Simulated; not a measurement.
Consider the formal exchange of groups at a B–In bond: `C[BH][InH2]` + `OC(F)F` → `CBC(O)(F)F` + `[InH3]`.

Isolated molecules relaxed with PBE0-D4/def2-TZVP; ΔE leaves out vibrations. CCSD(T)/CBS adds triple-zeta CCSD(T) − MP2 to the extrapolated MP2 energy (def2 sets, frozen cores). Functionals use def2-TZVPP. def2 core potentials past Kr. For In outer-core shells are correlated without core-valence functions, which leaves a few kJ/mol of doubt a bond. Each species was taken in one conformer, which may not be the lowest.

| level | ΔE (kcal/mol) | difference from CCSD(T)/CBS |
| --- | --- | --- |
| PBE-D4 | 0.9 | -1.1 |
| ωB97X-V | -0.4 | -2.4 |
| ωB97M-V | -0.5 | -2.5 |
| B2PLYP | 1.2 | -0.8 |
| PBE | 1.4 | -0.6 |
| r2SCAN | 0.1 | -1.9 |
| PBE0 | 1.7 | -0.3 |
| SCS-MP2/def2-TZVPP | 2.3 | 0.3 |
| CCSD(T)/def2-TZVPP | 1.9 | -0.1 |
| HF/def2-QZVPP | 0.6 | -1.4 |
| CCSD(T)/CBS | 2.0 | 0 |

Largest T1 diagnostic among the species: 0.014.

In def2-TZVPP, CCSD(T) changes the Hartree–Fock value by +1.3 kcal/mol (the triples alone add −0.1 kcal/mol) and MP2 changes it by +2.3 kcal/mol.

CCSD(T)/CBS has its own doubt, a few kJ/mol and more with outer-core shells, so smaller differences from it don't rank the levels.

Wall times of runs on species here (4 to 11 atoms): PBE-D4/def2-TZVPP single point (4 runs), 1.2 to 2.5 s each; CCSD(T)/def2-TZVPP single point (4 runs), 3.8 s to 4.6 min each. They ran on 2 to 4 threads of Arm Neoverse V1 or Arm Neoverse V2 (where recorded). Some hosts were shared, so the times are rough. The program was a development build.
